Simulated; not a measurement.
Results of a calculation; reference values are marked as such.
Task: The mean radii <r> (bohr) of the occupied orbitals of an atom or ion are listed with their occupations. Level of theory: Dirac Kohn-Sham, Wu-Cohen GGA, spin-unpolarised, spherical densities, finite nucleus; Fermi nuclear charge, rms radius of each element as measured or else 0.836 A^(1/3) + 0.57 fm (a radial shooting solver on a logarithmic mesh with Libxc functionals).

orbital      occ.      <r>
1s1/2           2  0.01388
2s1/2           2  0.05751
2p1/2           2  0.04660
2p3/2           4  0.05669
3s1/2           2   0.1497
3p1/2           2   0.1406
3p3/2           4   0.1588
3d3/2           4   0.1370
3d5/2           6   0.1424
4s1/2           2   0.3259
4p1/2           2   0.3243
4p3/2           4   0.3606
4d3/2           4   0.3579
4d5/2           6   0.3689
4f5/2           6   0.3597
4f7/2           8   0.3651
5s1/2           2   0.6829
5p1/2           2   0.7115
5p3/2           4   0.7908
5d3/2           4   0.8913
5d5/2           6   0.9198
6s1/2           2    1.514
6p1/2           2    1.701
6p3/2           4    1.945
7s1/2           1    4.193
6d3/2         0.8    3.324
5f5/2    0.857143    1.619
6d5/2         1.2    3.566
5f7/2     1.14286    1.701

Name the element and its charge. Open shells, if any, are shared by 2j + 1.

Result: Z = 91, protactinium, charge 0: Pa in [Rn] 5f2 6d2 7s1. The 1s radius gives Z: for a bare nucleus <r> = (2 gamma + 1)/(2Z) with gamma = sqrt(1 - (Z/c)^2), 0.01371 bohr for Z = 91, and screening makes it slightly larger (0.01388 here). The occupations add up to 91, and the charge is Z minus that.

The run behind this took 0.28 s of wall time on one thread of Intel Xeon Platinum 8488C. The host was shared with other jobs, which can slow a run.
